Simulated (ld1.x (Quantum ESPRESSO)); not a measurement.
## Scattering properties, PAW potential for thulium

ld1.x (Quantum ESPRESSO) 7.5 input, shortened:

```
&input
   title='Tm', zed=69., rel=1, dft='WC', iswitch=3,
   config='[Xe] 4f13 5d0 6s1.75 6p0'
 /
 &inputp
   pseudotype=3, lpaw=.true., tm=.true., lloc=-1, rcloc=3.05,
   nlcc=.true.,
   which_augfun='PSQ', rmatch_augfun_nc=.true.
 /
8
5S  1  0   2.00   0.00  1.60  1.85  0.0
6S  2  0   1.75   0.00  1.60  1.85  0.0
5P  2  1   6.00   0.00  2.35  2.85  0.0
6P  3  1   0.00   0.00  2.35  2.85  0.0
5D  3  2   0.00   0.00  2.95  3.35  0.0
5D  3  2   0.00   2.10  2.95  3.35  0.0
4F  4  3  13.00   0.00  0.95  1.10  0.0
4F  4  3   0.00   0.30  0.95  1.10  0.0
 &test
   configts(1)='4f13 5s2 5p6 5d0 6s1.75 6p0'
 /
```

The phase is arctan(r·u′/u) with u = r·R(r), unwrapped; energies in Ry, scanned from -6 to 5 Ry. A pole is an energy at which the radial function vanishes at the test radius. The pseudo phase is shifted by a multiple of π to meet the all-electron one at the reference energy, and phase errors are pseudo minus all-electron; the curves can meet again beyond the range given. Levels narrower than the energy grid can be missing from the lists of poles.

```json
{"channel": "s", "radius (bohr)": "3.66", "reference energy (Ry)": "-0.38", "poles, all-electron": "-4.03, 0.60", "poles, pseudo": "-4.03, 0.60", "unbroken range about the reference energy with phases within 0.05 rad": "below 2.6", "phase error 1 Ry above the reference energy (rad)": "-0.000"}
{"channel": "p", "radius (bohr)": "3.66", "reference energy (Ry)": "-0.15", "poles, all-electron": "-2.08, 1.50", "poles, pseudo": "-2.08, 1.45", "unbroken range about the reference energy with phases within 0.05 rad": "below 2.5", "phase error 1 Ry above the reference energy (rad)": "-0.004"}
{"channel": "d", "radius (bohr)": "3.66", "reference energy (Ry)": "-0.16", "poles, all-electron": "0.19, 3.22", "poles, pseudo": "0.22, 3.34, 4.57", "unbroken range about the reference energy with phases within 0.05 rad": "below 0.8", "phase error 1 Ry above the reference energy (rad)": "+0.054"}
{"channel": "f", "radius (bohr)": "3.66", "reference energy (Ry)": "-0.34", "poles, all-electron": "-0.33, 2.21", "poles, pseudo": "-0.33, 2.24", "unbroken range about the reference energy with phases within 0.05 rad": "below 3.2", "phase error 1 Ry above the reference energy (rad)": "+0.000"}
```

Phases in the p channel:

```
E (Ry)  all-electron  pseudo
 -6.00         1.454   1.454
 -5.48         1.448   1.448
 -4.96         1.441   1.441
 -4.44         1.433   1.433
 -3.92         1.423   1.423
 -3.40         1.409   1.409
 -2.88         1.390   1.390
 -2.36         1.351   1.351
 -1.84        -1.767  -1.768
 -1.32        -1.834  -1.834
 -0.80        -1.937  -1.937
 -0.28        -2.252  -2.252
  0.24        -3.815  -3.818
  0.76        -4.508  -4.512
  1.28        -4.672  -4.679
  1.80        -4.759  -4.772
  2.32        -4.838  -4.871
  2.84        -4.959  -5.102
  3.36        -5.368  -6.820
  3.88        -7.175  -7.618
  4.40        -7.624  -7.754
  4.92        -7.740  -7.815
```

Run time: the calculation behind this needed 3.6 s of wall time on one thread (processor not recorded).
